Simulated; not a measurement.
Reactions of CH₆BClGe (`B[CH2][GeH2][Cl]`).

Gas-phase electronic energies from the program, PBE0-D4/def2-TZVP geometries. CBS: MP2 limit from def2 TZ/QZ plus the TZ coupled-cluster correction, frozen cores. This one scheme is used for every species, atoms too. DFT in def2-TZVPP. B3LYP here is the variant with VWN-RPA as its local correlation; programs differ in this. No spin–orbit coupling; open shells (•) take unrestricted orbitals. Spin–orbit coupling would lower the free atoms: a little for B, C, Cl; clearly for Ge. Elements past krypton have def2 core potentials. Bonds to Ge, I are less sure, by a few kJ/mol each and by 10 to 20 or more in all where they break to atoms, as the def2 sets lack core-valence functions. Scalar relativity is left out up to krypton. Each species was taken in one conformer, which may not be the lowest.

```csv
reaction,ωB97M-V (eV),CCSD/CBS(def2) (eV),ωB97X-V (eV),B3LYP-D4 (eV)
`B[CH2][GeH2][Cl]` → `C[B](Cl)[GeH3]`,-0.17,-0.15,-0.17,-0.19
`B[CH2][GeH2][Cl]` → B• + C• + Cl• + Ge• + 6 H•,34.05,33.63,34.18,33.93
`B[CH2][GeH2][Cl]` + `NB[SiH2]Cl` → `B[SiH](Cl)BN` + `[CH3][GeH2][Cl]`,0.28,0.27,0.24,0.24
`B[CH2][GeH2][Cl]` + NH₃ → `B[CH2][GeH2][NH2]` + HCl,0.79,0.78,0.79,0.81
`B[CH2][GeH2][Cl]` + HI → `[Cl][GeH2][I]` + `BC`,-0.75,-0.75,-0.76,-0.79
`B[CH2][GeH2][Cl]` + `N[Si](F)(F)Cl` → `F[Si](F)(Cl)[NH][GeH2][Cl]` + `BC`,-0.15,-0.13,-0.17,-0.18
`B[CH2][GeH2][Cl]` → `[BH2][GeH2][Cl]` + `[CH2]` (triplet),5.24,5.07,5.27,5.10
`B[CH2][GeH2][Cl]` + CH₄ → `B[CH2][GeH2][CH3]` + HCl,0.96,0.95,0.99,1.01
`B[CH2][GeH2][Cl]` + `N[SiH2][SiH3]` → `BN[SiH2][SiH3]` + `[CH3][GeH2][Cl]`,-1.29,-1.27,-1.29,-1.32
`B[CH2][GeH2][Cl]` + H–F → `B[CH2][GeH2][F]` + HCl,0.14,0.18,0.11,0.13
```

Q: Give the CCSD(T)/CBS values in the same order. (Best estimate.)

A: The calculation gave: -0.18, 34.01, 0.26, 0.76, -0.73, -0.13, 5.20, 0.92, -1.28, 0.19 eV.

Largest T1 diagnostic: 0.014, for B•.

Wall-clock times of runs on species here (2 to 13 atoms): PBE0-D4/def2-TZVPP single point (21 runs), 0.15 to 8.5 s each on 2 to 4 threads, plus one NVIDIA H100 GPU for one of the runs; PBE0-D4/def2-TZVP vibrational analysis (15 runs), 1.2 s to 11 min each on 2 to 4 threads. They ran on various AMD EPYC, Arm Neoverse and Intel Xeon processors (where recorded). Some hosts and some GPUs were shared, so the times are rough. The program was a development build.
